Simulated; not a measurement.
The gradient vanishes at this geometry of C2H6Cl2Si (drawn as ClC[SiH2]CCl).

```xyz
11

Cl    -1.0343    -2.2338     0.5340
C     -1.3321    -0.7227    -0.4096
Si     0.3140     0.1431    -0.7593
C      1.1421     0.6362     0.8694
Cl     0.0853     1.7998     1.7591
H     -2.0018    -0.0912     0.1884
H     -1.8512    -1.0106    -1.3329
H      1.2147    -0.7903    -1.5052
H      0.0592     1.3710    -1.5755
H      2.1088     1.1302     0.7076
H      1.2954    -0.2316     1.5239
```
Charge 0, spin multiplicity 1.

Question: A frequency calculation with PBE/def2-TZVP, restricted as run follows. What does it show?

Answer: Minimum. Modes (cm⁻¹): 44, 104, 125, 193, 255, 480, 560, 598, 675, 695, 734, 753, 784, 853, 900, 1081, 1088, 1147, 1156, 1380, 1383, 2159, 2169, 3008, 3009, 3069, 3069.
